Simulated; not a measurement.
The numbers below are computed, except where a source is named.
Fr III, configuration [Hg] 6p5. Code: a radial shooting solver on a logarithmic mesh with Libxc functionals. Model: Dirac Kohn-Sham, PBE, spin-unpolarised, spherical densities, finite nucleus; open shells fill j = l - 1/2 first; Fermi nuclear charge, rms radius 5.6951 fm.

Normalised radial functions P(r) = r R(r) (large component), r in bohr:

```
   r/bohr * 5p3/2, o 6s1/2, + 6p3/2 (the largest magnitude, 1.27, reaches the edge; | marks zero, & curves that meet)
0.0009027                             &o
 0.001051                             &o
 0.001214                             &o
 0.001413                             &o
 0.001645                             &o
   0.0019                             & o
 0.002211                             & o
 0.002575                             & o
 0.002997                             & o
 0.003461                             & o
  0.00403                             +*o
 0.004691                             +*o
 0.005418                             +*o
 0.006307                             +*o
 0.007342                             |+&
  0.00848                             |+&
 0.009872                             |+o*
  0.01149                             |& *
  0.01327                             |&  *
  0.01545                             o +  *
  0.01799                             o +  *
  0.02077                            o| +   *
  0.02418                           o |  +   *
  0.02815                          o  |  +   *
  0.03251                          o  |  +    *
  0.03785                         o   |  +   *
  0.04407                          o  | +    *
  0.05089                          o  | +  *
  0.05924                           o |+ *
  0.06897                            *&
  0.08029                         * + | o
  0.09273                      *   +  |   o
    0.108                   *     +   |    o
   0.1257                  *      +   |    o
   0.1451                    *     +  |   o
    0.169                        *  + |o
   0.1967                           o |+*
   0.2272                        o    |  +    *
   0.2645                      o      |    +       *
   0.3079                       o     |     +        *
   0.3556                          o  |   +        *
   0.4139                             |+o   *
   0.4819                         * + |      o
   0.5565               *       +     |         o
   0.6479      *              +       |         o
   0.7542  *                  +       |      o
    0.871  *                    +     |o
    1.014      *               o     +|
     1.18            *  o             |    +
    1.363           o      *          |         +
    1.587          o           *      |              +
    1.848           o              *  |                +
    2.151               o            *|               +
    2.484                   o        *|              +
    2.892                      o      *          +
    3.367                         o   *       +
    3.888                           o *    +
    4.526                            o*  +
    5.269                             &+
    6.086                             &+
    7.085                             &
```

5p3/2: eigenvalue -149.72 eV, 3 radial nodes at r = 0.0669, 0.190, 0.454 bohr, <r> = 0.872 bohr, 90 % of the charge inside 1.25 bohr. 6s1/2: eigenvalue -43.420 eV, 5 radial nodes at r = 0.0170, 0.0691, 0.178, 0.395, 0.882 bohr, <r> = 1.74 bohr, 90 % of the charge inside 2.48 bohr. 6p3/2: eigenvalue -25.301 eV, 4 radial nodes at r = 0.0667, 0.188, 0.439, 1.04 bohr, <r> = 2.22 bohr, 90 % of the charge inside 3.21 bohr.

Timing: the run behind this took 0.23 s (wall time) on one thread (processor not recorded).
